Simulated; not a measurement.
Pulling on the O5–H6 bond in FGaH4O (SMILES O.[F][GaH2]) (multiplicity 1 held, fragments rigid). Energies count from the point at 0.974 Å.
Geometry at that point (charge 0, multiplicity 1):
```xyz
7

Ga     0.35456    -0.41926    -0.04570
H      0.62778    -1.19265     1.27827
H      1.26664    -0.18702    -1.29555
F     -1.41405    -0.28321    -0.43271
O      0.03842     1.62799     0.61154
H     -0.90847     1.59972     0.38588
H      0.44161     2.30195     0.05002
```

Signs of static correlation in cc-pVDZ, with CASSCF(4,3), from runs.

| R (Å) | T1 of restricted CCSD | ⟨S²⟩ of UHF | largest double amplitude of restricted CCSD | weight of the CASSCF reference in MRCISD | CASSCF natural occupations |
|---|---|---|---|---|---|
| 0.779 | 0.012 | 0.000 | 0.029 | 0.905 | 2.00 1.99 0.01 |
| 0.876 | 0.012 | 0.000 | 0.029 | 0.904 | 2.00 1.99 0.01 |
| 0.974 | 0.012 | 0.000 | 0.029 | 0.904 | 2.00 1.98 0.02 |
| 1.071 | 0.012 | 0.000 | 0.034 | 0.903 | 2.00 1.97 0.03 |
| 1.169 | 0.013 | 0.000 | 0.030 | 0.903 | 2.00 1.96 0.04 |
| 1.315 | 0.014 | 0.000 | 0.031 | 0.902 | 2.00 1.94 0.06 |
| 1.461 | 0.016 | 0.000 | 0.044 | 0.902 | 2.00 1.91 0.09 |
| 1.704 | 0.021 | ? | 0.109 | 0.902 | 2.00 1.83 0.17 |
| 1.948 | 0.032 | 0.845 | 0.220 | 0.902 | 2.00 1.69 0.31 |
| 2.240 | ? | 0.955 | 0.365 | 0.904 | 2.00 1.47 0.53 |
| 2.629 | 0.101 | 0.995 | 0.385 | 0.905 | 2.00 1.23 0.77 |
| 3.116 | 0.131 | 1.004 | 0.957 | 0.905 | 2.00 1.09 0.91 |

Some entries are withheld; supply them.


- 1.704, ⟨S²⟩ of UHF: 0.600
- 2.240, T1 of restricted CCSD: 0.056

Doubts at one or more of the structures used: active orbitals that take no part (SC-NEVPT2 on CASSCF(4,3)/cc-pVDZ); a restricted determinant that unrestricted orbitals would lower (R-CCSD(T)/cc-pVDZ); other coupled-cluster roots lie near (R-CCSD(T)/cc-pVDZ); T1 above 0.05 (R-CCSD(T)/cc-pVDZ, U-CCSD(T)/cc-pVDZ); a spin-contaminated determinant (U-CCSD(T)/cc-pVDZ).
